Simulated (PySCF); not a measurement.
CH9NSSi2.
Z-matrix (Å and degrees, GFN2-xTB geometry), rows numbered from 1:
```
C 
S   1  1.8152
Si  2  2.1529  1   99.71
Si  3  2.2957  2  107.78  1  -177.03
N   4  1.7248  3  102.43  2  -176.80
H   1  1.0857  2  109.57  3   -61.44
H   1  1.0858  2  109.58  3    59.82
H   1  1.0849  2  107.05  3   179.16
H   3  1.4721  2  104.38  1    57.35
H   3  1.4681  2  104.08  1   -51.21
H   4  1.4751  3  113.81  2   -52.45
H   4  1.4650  3  115.25  2    71.44
H   5  1.0072  4  119.60  3    52.39
H   5  1.0070  4  118.42  3  -170.25
```

Method used: PBE0/def2-SVPD in PySCF (dipole) on a GFN2-xTB geometry, gas phase.

Masses are those of the commonest isotopes; rigid-rotor values at the optimised geometry. The values belong to one conformer with, in the numbering `[CH3:1][S:2][SiH2:3][SiH2:4][NH2:5]`, C1–S2–Si3–Si4 -177°, S2–Si3–Si4–N5 -177°, Si3–Si4–N5–H 52° and -170°.

(1) Give the principal moments of inertia and the rotational constants in cm⁻¹.

(2) Classify the top.

(3) What does the inertial defect say?

(4) Give the other two planar moments, Paa and Pbb, and the rms extents of the mass along the axes.

(5) Give the coordinates in the principal-axis frame, origin at the centre of mass.

(6) Where do the levels up to J = 4 lie, in cm⁻¹?

(7) Predict some low-J microwave lines.

## Answers

(1) Ia = 66.82, Ib = 519.20, Ic = 570.51 u·Å²; 505379 MHz·u·Å²/I gives 7563, 973.4 and 885.8 MHz, that is A = 0.25227, B = 0.03247, C = 0.02955 cm⁻¹.

(2) A near-prolate asymmetric top; Ray's κ = -0.974.

(3) Not planar: Δ = Ic − Ia − Ib = -15.51 u·Å². For a rigid frame Δ = −2 Σ m c², so Σ m c² = 7.76 u·Å² lies off the ab plane: 7.64 from hydrogen and 0.12 from heavier atoms. The atom farthest from that plane is 1.28 Å away.

(4) Paa = Σ m a² = (Ib + Ic − Ia)/2 = 511.44 and Pbb = Σ m b² = (Ia + Ic − Ib)/2 = 59.07 u·Å². With the mass M = 123.00 u, the rms extents √(P/M) along a, b and c are 2.04, 0.69, 0.25 Å.

(5) The sense of each axis is arbitrary; atoms in the order of the calculation.
| atom | mass (u) | a (Å) | b (Å) | c (Å) |
| --- | --- | --- | --- | --- |
| C1 | 12.000 | -3.103 | 0.557 | -0.043 |
| S2 | 31.972 | -1.754 | -0.655 | 0.043 |
| Si3 | 27.977 | -0.064 | 0.677 | -0.014 |
| Si4 | 27.977 | 1.839 | -0.606 | -0.031 |
| N5 | 14.003 | 3.088 | 0.582 | 0.017 |
| H6 | 1.008 | -3.056 | 1.215 | 0.819 |
| H7 | 1.008 | -3.018 | 1.130 | -0.961 |
| H8 | 1.008 | -4.033 | -0.001 | -0.037 |
| H9 | 1.008 | -0.267 | 1.576 | 1.134 |
| H10 | 1.008 | -0.323 | 1.532 | -1.179 |
| H11 | 1.008 | 1.895 | -1.602 | 1.056 |
| H12 | 1.008 | 2.096 | -1.327 | -1.280 |
| H13 | 1.008 | 3.073 | 1.292 | 0.731 |
| H14 | 1.008 | 4.039 | 0.285 | -0.131 |

(6) Above 0(0,0):
J = 1: 1(0,1) 0.0620, 1(1,1) 0.2818, 1(1,0) 0.2847
J = 2: 2(0,2) 0.1860, 2(1,2) 0.4029, 2(1,1) 0.4117, 2(2,1) 1.0711, 2(2,0) 1.0711
J = 3: 3(0,3) 0.3720, 3(1,3) 0.5846, 3(1,2) 0.6021, 3(2,2) 1.2571, 3(2,1) 1.2573, 3(3,1) 2.3635, 3(3,0) 2.3635
J = 4: 4(0,4) 0.6197, 4(1,4) 0.8268, 4(1,3) 0.8560, 4(2,3) 1.5052, 4(2,2) 1.5056, 4(3,2) 2.6116, 4(3,1) 2.6116, 4(4,1) 4.1603, 4(4,0) 4.1603

(7) The dipole components are |μa| = 1.07 D, |μb| = 1.43 D, |μc| = 0.59 D. The squared components, which scale the intensities, stand as 0.56 : 1.00 : 0.17 (a : b : c). Some of the stronger lines:

```json
{"type": "a", "branch": "R", "J(Ka,Kc)": "2(1,2) ← 1(1,1)", "MHz": "3631", "lower level (cm⁻¹)": "0.282"}
{"type": "a", "branch": "R", "J(Ka,Kc)": "2(0,2) ← 1(0,1)", "MHz": "3718", "lower level (cm⁻¹)": "0.062"}
{"type": "a", "branch": "R", "J(Ka,Kc)": "2(1,1) ← 1(1,0)", "MHz": "3806", "lower level (cm⁻¹)": "0.285"}
{"type": "a", "branch": "R", "J(Ka,Kc)": "3(1,3) ← 2(1,2)", "MHz": "5446", "lower level (cm⁻¹)": "0.403"}
{"type": "b", "branch": "Q", "J(Ka,Kc)": "1(1,0) ← 1(0,1)", "MHz": "6677", "lower level (cm⁻¹)": "0.062"}
{"type": "b", "branch": "Q", "J(Ka,Kc)": "2(1,1) ← 2(0,2)", "MHz": "6765", "lower level (cm⁻¹)": "0.186"}
{"type": "b", "branch": "R", "J(Ka,Kc)": "1(1,1) ← 0(0,0)", "MHz": "8449", "lower level (cm⁻¹)": "0.000"}
{"type": "c", "branch": "R", "J(Ka,Kc)": "1(1,0) ← 0(0,0)", "MHz": "8536", "lower level (cm⁻¹)": "0.000"}
{"type": "b", "branch": "R", "J(Ka,Kc)": "2(1,2) ← 1(0,1)", "MHz": "10220", "lower level (cm⁻¹)": "0.062"}
{"type": "c", "branch": "R", "J(Ka,Kc)": "2(1,1) ← 1(0,1)", "MHz": "10483", "lower level (cm⁻¹)": "0.062"}
{"type": "b", "branch": "R", "J(Ka,Kc)": "3(1,3) ← 2(0,2)", "MHz": "11949", "lower level (cm⁻¹)": "0.186"}
{"type": "c", "branch": "Q", "J(Ka,Kc)": "2(2,1) ← 2(1,1)", "MHz": "19768", "lower level (cm⁻¹)": "0.412"}
{"type": "b", "branch": "Q", "J(Ka,Kc)": "3(2,2) ← 3(1,3)", "MHz": "20163", "lower level (cm⁻¹)": "0.585"}
{"type": "b", "branch": "R", "J(Ka,Kc)": "2(2,1) ← 1(1,0)", "MHz": "23574", "lower level (cm⁻¹)": "0.285"}
{"type": "c", "branch": "R", "J(Ka,Kc)": "2(2,1) ← 1(1,1)", "MHz": "23662", "lower level (cm⁻¹)": "0.282"}
{"type": "c", "branch": "R", "J(Ka,Kc)": "3(2,1) ← 2(1,1)", "MHz": "25350", "lower level (cm⁻¹)": "0.412"}
{"type": "c", "branch": "R", "J(Ka,Kc)": "3(2,2) ← 2(1,2)", "MHz": "25609", "lower level (cm⁻¹)": "0.403"}
{"type": "b", "branch": "R", "J(Ka,Kc)": "3(2,1) ← 2(1,2)", "MHz": "25613", "lower level (cm⁻¹)": "0.403"}
{"type": "c", "branch": "Q", "J(Ka,Kc)": "3(3,1) ← 3(2,1)", "MHz": "33162", "lower level (cm⁻¹)": "1.257"}
{"type": "b", "branch": "Q", "J(Ka,Kc)": "3(3,0) ← 3(2,1)", "MHz": "33162", "lower level (cm⁻¹)": "1.257"}
{"type": "b", "branch": "Q", "J(Ka,Kc)": "3(3,1) ← 3(2,2)", "MHz": "33167", "lower level (cm⁻¹)": "1.257"}
{"type": "b", "branch": "R", "J(Ka,Kc)": "3(3,1) ← 2(2,0)", "MHz": "38743", "lower level (cm⁻¹)": "1.071"}
{"type": "c", "branch": "R", "J(Ka,Kc)": "3(3,0) ← 2(2,0)", "MHz": "38743", "lower level (cm⁻¹)": "1.071"}
{"type": "c", "branch": "R", "J(Ka,Kc)": "3(3,1) ← 2(2,1)", "MHz": "38744", "lower level (cm⁻¹)": "1.071"}
```

Stationary, but not proved a minimum. Constants of a rigid frame at the computed geometry: no zero-point averaging, no centrifugal distortion. A rigid rotor knows nothing of inversion at nitrogen or internal rotation, which can split or shift real lines. Quadrupole hyperfine structure (14N) is left out.

Run time: the TDDFT PBE0/def2-SVPD run behind this (14 atoms in its input) took 31 s (wall time) on one thread of Intel Xeon Platinum 8259CL, with a peak memory of 0.77 GiB. The host was shared with other jobs.
